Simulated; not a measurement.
Complexes of Cu with 10 d electrons: PBE0-D4/def2-TZVPD single points on relaxed structures, gas phase. A negative affinity means that the extra electron isn't bound at that geometry and level; within about 0.2 eV of zero the sign isn't settled. Binding counts from free atoms in the multiplicity of their measured ground term, without zero-point energy. Names give formal oxidation states. A dash marks a value that wasn't run or was left out as unsound. The structures are stationary points that may keep the symmetry of their start. Remarks come from the PBE and PBE0 runs and from stability tests at other levels; not every state was tested. A HOMO above zero means that the electron is unbound at that level and held by the basis, or that self-interaction error raises the level; the energy of removing that electron tells which. HOMO above LUMO (over both spins in singlets and doublets, within one spin in higher multiplets; at PBE or PBE0), or a gap under 0.15 eV within one spin, warns that the state may not be the lowest or that an electron is smeared out.

Estimate the order by LUMO (eV), lowest first.
A. Cu(NCMe)(SMe) (C3H6CuNS) (singlet)
B. Cu(PF3)H (CuPHF3) (singlet)
C. Cu(NCMe)(OH) (C2H4CuNO) (singlet)
D. Cu(C2H4)(CN) (C3H4CuN) (singlet)
E. Cu(NH3)F (CuNFH3) (singlet)
F. Cu(C2H4)H (C2H5Cu) (singlet)

D (-2.58), B (-1.99), F (-1.80), E (-1.13), A (-1.04), C (-0.85).

In full:

```tsv
species	atoms	state	geometry	HOMO (eV)	LUMO (eV)	gap (eV)	vertical EA (eV)	binding per atom (eV)	point group (within 0.1 Å)	remarks
Cu(C2H4)(CN) (C3H4CuN)	9	singlet	r2SCAN-D4/def2-SVP	-8.07	-2.58	5.49	0.75	4.22	–	HOMO above zero (-1 doublet)
Cu(NH3)F (CuNFH3)	6	singlet	PBE-D4/def2-TZVP	-6.45	-1.13	5.33	-0.12	3.10	C3v	HOMO above zero (-1 doublet)
[CuCl2]- (CuCl2⁻)	3	singlet	B3LYP-D4/def2-TZVPD	-2.37	–	–	–	–	D∞h	–
Cu(NCMe)(SMe) (C3H6CuNS)	12	singlet	r2SCAN-D4/def2-SVP	-5.04	-1.04	4.00	-0.26	3.96	–	HOMO above zero (-1 doublet), gap within one spin near zero at PBE or PBE0 (-1 doublet)
Cu(CNMe)H (C2H4CuN)	8	singlet	PBE0-D4/def2-SVP	-5.98	-1.06	4.92	-0.46	3.75	C3v	HOMO above zero (-1 doublet), gap within one spin near zero at PBE or PBE0 (-1 doublet)
Cu(PF3)H (CuPHF3)	6	singlet	PBE0-D4/def2-SVP	-6.99	-1.99	4.99	0.27	3.16	–	HOMO above zero (-1 doublet)
Cu(NCMe)(OH) (C2H4CuNO)	9	singlet	r2SCAN-D4/def2-SVP	-5.94	-0.85	5.09	-0.37	4.01	–	HOMO above zero (-1 doublet)
Cu(C2H4)H (C2H5Cu)	8	singlet	r2SCAN-D4/def2-TZVP	-6.39	-1.80	4.59	-0.03	3.52	C2v	HOMO above zero (-1 doublet)
Cu(CO)(SMe) (C2H3CuOS)	8	singlet	r2SCAN-D4/def2-SVP	-6.04	-2.54	3.50	0.66	3.98	Cs	HOMO above zero (-1 doublet)
```

The gap (eV) runs from 3.50 (Cu(CO)(SMe)) to 5.49 (Cu(C2H4)(CN)). The vertical EA (eV) runs from -0.46 (Cu(CNMe)H) to 0.75 (Cu(C2H4)(CN)).

Wall time of the runs, where recorded: PBE0-D4/def2-TZVP single point (8 runs, 6 to 12 atoms), 1.1 to 7 s each; PBE-D4/def2-TZVP relaxation (6 atoms), 3.8 s; B3LYP-D4/def2-TZVPD relaxation (3 atoms), 6 s; PBE0-D4/def2-TZVPD single point (19 runs, 3 to 12 atoms), 1.6 to 49 s each; r2SCAN-D4/def2-TZVP relaxation (8 atoms), 12 s; r2SCAN-D4/def2-SVP relaxation (4 runs, 8 to 12 atoms), 4.3 to 18 s each; PBE0-D4/def2-SVP relaxation (2 runs, 6 to 8 atoms), 7 to 37 s each. They ran on 4 threads of various AMD EPYC, Arm Neoverse and Intel Xeon processors. Launch command of the longest: `dft run in.yaml --threads 4 --pin off --events-out ev --progress --plain --max-ram 4787MiB`. This isn't a like-for-like benchmark. The hosts were shared, so the times are rough. The program was a development build.
